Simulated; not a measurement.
Reactions of BFH4SeSi, SMILES `B[Se][SiH2]F`.

Gas-phase electronic energies from the program, PBE0-D4/def2-TZVP geometries. CCSD(T)/CBS is the MP2 limit (def2-TZVPP, def2-QZVPP) plus CCSD(T) − MP2 in def2-TZVPP, frozen cores. This one scheme is used for every species. Functionals use def2-TZVPP. For Se outer-core shells are correlated without core-valence functions, which leaves a few kJ/mol of doubt a bond. Scalar relativity is left out up to krypton. Each species was taken in one conformer, which may not be the lowest.

```
                                                             reaction  CCSD(T)/CBS(def2) (eV)
                           `B[Se][SiH2]F` + H₂ → `F[SiH2][SeH]` + BH₃                    0.76
`B[Se][SiH2]F` + `[CH3][AlH][SH]` → `B[Se][CH2][AlH][SH]` + `F[SiH3]`                    0.89
     `B[Se][SiH2]F` + `C=CN[SiH3]` → `BN([SiH3])C=C` + `F[SiH2][SeH]`                   -0.53
           `B[Se][SiH2]F` + `OB[SiH3]` → `OB[SiH2][SiH2]F` + `B[SeH]`                    0.59
     `B[Se][SiH2]F` + `CN[SiH2]Cl` → `BN(C)[SiH2]Cl` + `F[SiH2][SeH]`                       ?
                      `B[Se][SiH2]F` + `C=C` → `B[Se]C=C` + `F[SiH3]`                    0.95
                   `B[Se][SiH2]F` + `N=CF` → `BN=CF` + `F[SiH2][SeH]`                   -0.23
                         `B[Se][SiH2]F` + NH₃ → `N[SiH2]F` + `B[SeH]`                   -0.12
       `B[Se][SiH2]F` + `C=C[SiH2]O` → `C=C[SiH2]O[SiH2]F` + `B[SeH]`                       ?
                          `B[Se][SiH2]F` + CH₄ → `B[Se]C` + `F[SiH3]`                       ?
```

**Question.** Fill in the missing values. (Best estimate.)

**Answer.** The calculation gave: `B[Se][SiH2]F` + `CN[SiH2]Cl` → `BN(C)[SiH2]Cl` + `F[SiH2][SeH]`: -0.55 eV; `B[Se][SiH2]F` + `C=C[SiH2]O` → `C=C[SiH2]O[SiH2]F` + `B[SeH]`: -0.76 eV; `B[Se][SiH2]F` + CH₄ → `B[Se]C` + `F[SiH3]`: +1.12 eV.

Largest T1 diagnostic: 0.015, for `BN=CF`.

Wall-clock times of runs on species here (2 to 13 atoms): PBE0-D4/def2-TZVPP single point (24 runs), 0.05 to 6 s each on 2 to 4 threads, plus one NVIDIA H100 GPU for 2 of the runs; PBE0-D4/def2-TZVP vibrational analysis (21 runs), 0.15 s to 4 min each on 2 to 4 threads, plus one NVIDIA H100 GPU for 3 of the runs. They ran on various AMD EPYC, Arm Neoverse and Intel Xeon processors (where recorded). Some hosts and some GPUs were shared, so the times are rough. The program was a development build.
